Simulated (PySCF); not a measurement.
CH8AlN, neutral, multiplicity 1. Atoms are numbered in the order given.

```xyz
11

Al    -0.7186     0.1103     0.0000
H     -1.5018    -0.1976     1.3681
H     -1.5018    -0.1976    -1.3681
C      0.6005     1.5979     0.0000
H      0.0899     2.5788     0.0000
H      1.2565     1.5952    -0.8909
H      1.2565     1.5952     0.8909
N      0.5461    -1.5483     0.0000
H      1.1538    -1.5677    -0.8246
H      0.0103    -2.4214     0.0000
H      1.1538    -1.5677     0.8246
```

The structure is a stationary point at TPSSh-D3(BJ)/def2-SVP.

The numbers are results of M06-2X/def2-TZVPD run with PySCF, not measurements.

Mulliken values depend strongly on the basis, most of all with diffuse functions as here. ESP charges are fitted to the potential on shells at 1.4 to 2.0 van der Waals radii. Atomic charges (e):

| atom | Mulliken | ESP fit |
|---|---|---|
| Al1 | 0.26 | 0.83 |
| H2 | -0.17 | ? |
| H3 | -0.17 | ? |
| C4 | -0.99 | ? |
| H5 | 0.21 | 0.13 |
| H6 | 0.26 | 0.12 |
| H7 | 0.26 | 0.12 |
| N8 | -0.78 | ? |
| H9 | 0.37 | 0.32 |
| H10 | 0.37 | 0.31 |
| H11 | 0.37 | 0.32 |

**Question.** Some entries are withheld; supply them. (The exact figures need the calculation; the answer reports its results.)

**Answer.** 
- H2, ESP fit: -0.36
- H3, ESP fit: -0.36
- C4, ESP fit: -0.71
- N8, ESP fit: -0.71
